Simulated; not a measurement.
The praseodymium ion Pr2+, 57 electrons, occupied as [Xe] 4f3.

Method: scalar-relativistic Kohn-Sham, exchange-only LDA, spin-polarised, spherical densities, point nucleus; open shells are filled with parallel spins first (spin-orbit coupling, left out, can overturn this in heavy ions); computed with a radial shooting solver on a logarithmic mesh with Libxc functionals.

Energy parts (hartree):
| part | energy |
|---|---|
| total | -9224.3659 |
| kinetic | 9799.5610 |
| electron-nucleus | -22370.3886 |
| Hartree | 3549.5016 |
| exchange | -203.0398 |

Orbitals (lengths in bohr, moments of r in powers of bohr; r(max) is where P^2 peaks):
| orbital | occ. | eigenvalue (hartree) | r(max) |
|---|---|---|---|
| 1s up | 1 | -1535.562 | 0.01543 |
| 1s down | 1 | -1535.562 | 0.01543 |
| 2s up | 1 | -247.3864 | 0.08733 |
| 2s down | 1 | -247.3858 | 0.08733 |
| 2p up | 3 | -221.4980 | 0.07029 |
| 2p down | 3 | -221.4976 | 0.07029 |
| 3s up | 1 | -53.66678 | 0.2494 |
| 3s down | 1 | -53.63711 | 0.2493 |
| 3p up | 3 | -45.46703 | 0.2441 |
| 3p down | 3 | -45.43760 | 0.2440 |
| 3d up | 5 | -33.92337 | 0.2004 |
| 3d down | 5 | -33.90024 | 0.2004 |
| 4s up | 1 | -11.00421 | 0.5791 |
| 4s down | 1 | -10.92194 | 0.5789 |
| 4p up | 3 | -8.32488 | 0.6047 |
| 4p down | 3 | -8.24163 | 0.6044 |
| 4d up | 5 | -4.49312 | 0.6361 |
| 4d down | 5 | -4.40897 | 0.6356 |
| 4f up | 3 | -0.48984 | 0.6943 |
| 4f down | 0 | -0.41624 | 0.6953 |
| 5s up | 1 | -1.87952 | 1.348 |
| 5s down | 1 | -1.81994 | 1.355 |
| 5p up | 3 | -1.22742 | 1.528 |
| 5p down | 3 | -1.17947 | 1.541 |

The highest occupied level is 4f up at -13.329 eV. The density falls to 0.001 e/bohr^3 at r = 3.66 bohr.

The calculation behind this took 0.25 s (wall time) on one thread (processor not recorded).
